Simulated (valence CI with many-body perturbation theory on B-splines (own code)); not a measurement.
The numbers below are computed, except where a source is named.
Lr LXIV: what the settings do

Level of theory: configuration interaction combined with many-body perturbation theory (CI+MBPT): four valence electrons over a frozen Dirac-Fock core [Kr], radial functions for each j: 6 s, 6 p, 5 d, 5 f, 1 g, with the one-electron correlation potential Σ1 (screened to all orders), the two-electron term Σ2, the three-electron term Σ3, Breit, model QED; selected single and double excitations, second order for the rest, scaled by the run's own slope (own B-spline code, finite nucleus).

The last digits are not significant, and no measured levels were compared; by estimate large intervals hold to a few tenths of a per cent, small ones and those within an open d or f shell to about a per cent. The list stops below the first excitations out of the core. Only levels of the ground parity were solved; by the run's estimate the other parity begins above the list, which can be wrong where configurations are misplaced.

The reference run has the lowest level (4d3/2^4) J=0 and an ionisation energy of 4362.17 eV. Its largest variational space holds 8062 state functions.

Levels are named by their leading jj configuration (3d3/2^4 stands for four electrons in 3d with j = 3/2), which in mixed levels can hold well under half, so a name can repeat and another be missing. Letters in brackets count levels of one name in rising energy.

Changed runs:
A. Davidson tolerance 2e-05 → 0.001
B. correlating orbitals by l 3 3 3 3 1 → 4 4 0 0 0
C. QED terms on → off
D. Davidson tolerance 2e-05 → 0.03 (bad on purpose)

Excitation energies of the reference run in cm⁻¹, and shifts in cm⁻¹:

```csv
Level,Reference,A,B,C,D
(4d3/2^3 4d5/2) J=1,791138,0,-667,-1860,0
(4d3/2^3 4d5/2) J=4,854764,0,-76,-1861,0
(4d3/2^3 4d5/2) J=2,874024,0,+370,-1872,0
(4d3/2^3 4d5/2) J=3,888094,0,+396,-1868,0
(4d3/2^2 4d5/2^2) J=2 [a],1623120,0,-734,-3712,0
(4d3/2^2 4d5/2^2) J=0,1627300,0,-893,-3721,0
(4d3/2^2 4d5/2^2) J=4 [a],1645270,0,-703,-3725,0
(4d3/2^2 4d5/2^2) J=3 [a],1652820,0,-558,-3726,0
(4d3/2^2 4d5/2^2) J=5,1672500,0,-419,-3722,0
(4d3/2^2 4d5/2^2) J=6,1690510,0,-276,-3723,0
(4d3/2^2 4d5/2^2) J=1,1699710,0,+181,-3729,0
(4d3/2^2 4d5/2^2) J=3 [b],1709880,0,+259,-3717,0
Ionisation energy (eV),4362.17,0,-0.23,-0.27,0
```

No effect on these energies: A, D.

Run times: 5 timed runs behind this took 20 to 29 s of wall time each (median 27 s), on one thread of Arm Neoverse V2. The hosts were shared with other jobs, which can slow a run.
